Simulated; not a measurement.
Input (PBE-QIDH/def2-TZVPD):

Input:
```yaml
crystal:
  periodic: [false, false, false]
  atoms:
    - {symbol: Be, position_ang: [0.15407420, 0.14286627, 0.01800058]}
    - {symbol: H, position_ang: [0.21621437, -0.96451612, 0.86310910]}
    - {symbol: H, position_ang: [-0.83251117, 0.39305104, -0.93511142]}
basis:
  gaussian:
    orbitals: def2-TZVPD
hamiltonian:
  xc: {name: PBE-QIDH}
total_charge: -1
magnetization: {spin_polarized: true, initial_magnetization: 1}
correlation: {electrons: outside_noble_gas}
```

Output:

```
WARN dft: RAYON_NUM_THREADS=1 ignored (pool sized by the plan → 1); use --threads N
Functional definition: PBE-QIDH
integrals: 0.01 GiB planned
329 factors; integrals over basis functions are off by at most 4.8e-4 eV
mean field: 0.08 GiB planned
mean field evaluation 1: about -429.8690 eV, gradient 6.4e0 eV
mean field evaluation 2: about -429.8701 eV, gradient 6.4e0 eV
mean field evaluation 4: about -430.6301 eV, gradient 6.5e-1 eV
mean field evaluation 8: about -430.6465 eV, gradient 2.4e-2 eV
mean field evaluation 16: about -430.6466 eV, gradient 1.7e-5 eV
mean field -430.64655097 eV, -15.8259688453 hartree, gradient 3.2e-6 eV, S^2 0.751274; 2 other end points of the search recorded, 0 dependent functions left out
1 core orbitals not correlated
reference -430.64656534 eV, -15.8259693736 hartree; 3, 2 occupied and 36, 37 virtual orbitals, 329 factors
second order -1.87671126 eV of doubles, -0.00000000 eV of singles
Total energy: -431.27213576 eV, -15.8489586625 hartree
```
